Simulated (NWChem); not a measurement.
Molecule: AlH₅SO; SMILES of its parts S.[OH][AlH2]

```xyz
8

Al     0.7468    -0.8839    -0.0310
H      1.1405    -1.1441    -1.5550
H      1.8306    -0.7947     1.1315
O     -0.8674    -1.2807     0.4738
H     -1.4498    -1.8317    -0.0520
S      0.1295     1.6723    -0.0551
H     -1.0699     1.1806     0.3403
H      0.5330     1.8950     1.2153
```
Atoms are numbered in this order, from 1.

Program: NWChem. Pople sets run with spherical d functions. STO-3G and 3-21G are far too small for this property and stand as cheap habits. Geometry: optimised at PBE0/def2-SVP. B3LYP is NWChem's, with the RPA form of VWN correlation. GIAO values for the isolated, static molecule; σ is the absolute isotropic shielding, δ = σ(reference) − σ with the isolated reference molecule computed at the same levels (1H: tetramethylsilane, 17O: water).

| level | σ Al1 (ppm) | δ H3 (ppm) | δ O4 (ppm) | δ H5 (ppm) | σ S6 (ppm) | δ H7 (ppm) | δ H8 (ppm) |
|---|---|---|---|---|---|---|---|
| Hartree-Fock/6-31G* | 513.6 | 4.83 | 20.8 | 0.73 | 690.4 | 3.03 | 2.37 |
| Hartree-Fock/STO-3G | 480.1 | 1.65 | -47.9 | -3.38 | 872.4 | 1.08 | 0.58 |
| KT2/pcSseg-1 | 423.0 | 4.63 | 57.7 | 1.33 | 634.5 | 2.92 | 2.63 |
| B3LYP/6-31G* | 475.9 | 4.95 | 47.0 | 0.84 | 628.2 | 2.53 | 2.21 |
| LDA (Slater exchange, VWN5)/pcSseg-1 | … | 4.92 | … | … | … | 3.01 | … |

Task: Some entries are withheld; supply them.

Result: 
- LDA (Slater exchange, VWN5)/pcSseg-1, σ Al1 (ppm): 383.3
- LDA (Slater exchange, VWN5)/pcSseg-1, δ O4 (ppm): 70.3
- LDA (Slater exchange, VWN5)/pcSseg-1, δ H5 (ppm): 1.70
- LDA (Slater exchange, VWN5)/pcSseg-1, σ S6 (ppm): 617.0
- LDA (Slater exchange, VWN5)/pcSseg-1, δ H8 (ppm): 2.79
